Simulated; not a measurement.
Starting geometry of a relaxation: AlF2, start shape: bent 90.

```xyz
3

Al     0.0000     0.0000    -0.8339
F      1.2509     0.0000     0.4170
F     -1.2509     0.0000     0.4170
```
Charge 0, spin multiplicity 2.

**Question.** Where does a relaxation with PBE-D3(BJ)/def2-TZVP, unrestricted as run take it?

**Answer.** After 6 energy evaluations the energy has fallen by 15.4 kcal/mol and the intended bonds are there, in a shape that is bent, 121°. The end point (C2v): minimum.

Final distances Al1–F2 1.667 Å, Al1–F3 1.667 Å; angles at Al1 121°.

At the end point <S²> = 0.75. Bonds are judged by distance (1.2 times the sum of covalent radii, 1.32 for bridging hydrogen, 1.5 where pieces are held stiffly; atoms across a flat four-ring of two O, N, S or halogen bridges, and doubly bridged s-block atoms, are not joined).
